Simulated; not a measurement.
Reactions of FH4IN2Zr (`[NH2][Zr]([NH2])([F])[I]`).

Isolated molecules relaxed with PBE0-D4/def2-TZVP; ΔE leaves out vibrations. CCSD(T)/CBS is the MP2 limit (def2-TZVPP, def2-QZVPP) plus CCSD(T) − MP2 in def2-TZVPP, frozen cores. This one scheme is used for every species. Elements past krypton have def2 core potentials. For Ga, I, Zr outer-core shells are correlated without core-valence functions, which leaves a few kJ/mol of doubt a bond. Scalar relativity is left out up to krypton. Each species was taken in one conformer, which may not be the lowest.

Q: Order these by ΔE at CCSD(T)/CBS, lowest first. (Best estimate.)
A. `[NH2][Zr]([NH2])([F])[I]` + NH₃ → `[NH2][Zr]([NH2])([NH2])[F]` + HI
B. `[NH2][Zr]([NH2])([F])[I]` + CH₃OH → `C[O][Zr]([NH2])([F])[I]` + NH₃
C. `[NH2][Zr]([NH2])([F])[I]` + `[F][GaH][I]` → `[NH2][Zr]([NH2])([F])[F]` + `[I][GaH][I]`
D. `[NH2][Zr]([NH2])([F])[I]` + H–F → `[NH2][Zr]([NH2])([F])[F]` + HI

A: B (-20.4 kcal/mol), C (-14.8 kcal/mol), D (-2.1 kcal/mol), A (+25.2 kcal/mol).

Largest T1 diagnostic: 0.017, for `[NH2][Zr]([NH2])([F])[F]`.

Wall times of runs on species here: PBE0-D4/def2-TZVP vibrational analysis (9 runs), 1.2 s to 2.6 min each. They ran on 2 to 4 threads of AMD EPYC 7R13 or Arm Neoverse V2 (where recorded), plus one NVIDIA H100 GPU for one of the runs. Some shared hosts and GPUs; development build.
